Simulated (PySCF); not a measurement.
An unknown is described by computed data only.

Formula: C4H9F3N2Si.

| Item | Value |
| --- | --- |
| 1H NMR | chemical shifts (computed TMS as zero) by class: 5.38 (1 H), 5.35 (1 H), 3.80 (1 H), 3.23 (1 H), 1.40 (3 H), 0.44 (1 H), -0.27 (1 H) ppm [GIAO PBE0/pcSseg-1] |
| Dipole | 2.23 D [PBE0/pcSseg-1] |
| Rotational structure | rotational constants A, B, C: 1.827, 0.959, 0.908 GHz [GFN2-xTB] |
| 13C NMR | chemical shifts (computed TMS as zero) by class: 138.0 (1 C), 62.8 (1 C), 53.4 (1 C), 25.0 (1 C) ppm [GIAO PBE0/pcSseg-1] |
| NMR, other nuclei | isotropic shieldings of nuclei other than C and H, by class: 231 (1 N), 251 (1 N), 271 (3 F), 372 (1 Si) ppm [GIAO PBE0/pcSseg-1] |

Electronic properties: PySCF, gas phase, density fitting. Levels stand in brackets. The structure is a single GFN2-xTB conformer in the gas phase; no vibrational or solvent corrections. Each NMR value is the plain mean over a class of atoms that symmetry, rotation or inversion makes alike.

**Question.** Give a SMILES that accounts for the data.

**Answer.** Numbering: `[CH3:1][C@@:2]1([C:3]([F:4])([F:5])[F:6])[CH2:7][NH:8][SiH2:9][NH:10]1`. Its formula, C4H9F3N2Si, gives 1 degree of unsaturation: 1 ring and 0 π bonds in the structure found. 4 carbons fall into 4 classes; from least to most shielded: CF3 carbon [C3] (138.0 ppm), ring sp3 carbon bound to nitrogen [C2] (62.8 ppm), ring sp3 carbon bound to nitrogen [C7] (53.4 ppm), methyl carbon [C1] (25.0 ppm). Hydrogen classes from least to most shielded: 1 H on an SiH2 silicon, Si9 (5.38 ppm), 1 H on an SiH2 silicon, Si9 (5.35 ppm), 1 H on an sp3 carbon bound to nitrogen, C7 (3.80 ppm), 1 H on an sp3 carbon bound to nitrogen, C7 (3.23 ppm), 3 H on a methyl carbon, C1 (1.40 ppm, a mean of values up to 0.5 ppm apart in this geometry), 1 H on a silicon-bound nitrogen, N10 (0.44 ppm), 1 H on a silicon-bound nitrogen, N8 (-0.27 ppm). The other shieldings belong to: 231 ppm, silicon-bound nitrogen [N10]; 251 ppm, silicon-bound nitrogen [N8]; 271 ppm, fluorine of a CF3 group [F4/F5/F6]; 372 ppm, SiH2 silicon [Si9]. The optimised geometry has point group C1 and is an asymmetric top. Structure: `C[C@@]1(C(F)(F)F)CN[SiH2]N1`. Computed isomers that give other values at the same levels: `CC/C(=N/[SiH2]N)C(F)(F)F` (13C chemical shifts (computed TMS as zero) by class: 174.0 (1 C), 125.1 (1 C), 34.7 (1 C), 10.5 (1 C) ppm); `CC/C(=N\[SiH2]N)C(F)(F)F` (13C chemical shifts (computed TMS as zero) by class: 175.4 (1 C), 127.8 (1 C), 31.9 (1 C), 15.8 (1 C) ppm); `C[C@@H]1N[SiH2]N[C@@H]1C(F)(F)F` (rotational constant A: 1.683 GHz; this holds for the one conformer computed). The assignments are read from this structure; whether some other isomer fits the data as well wasn't checked. The mirror image fits equally.

Time and hardware: 4 timed runs behind this (PBE0/pcSseg-1 NMR shielding; inputs of 19 atoms) needed 43 to 83 s of wall time each, on one thread of Arm Neoverse N1 or Intel Xeon at 2.6 GHz (where recorded). Some hosts were shared with other jobs, which can slow a run.
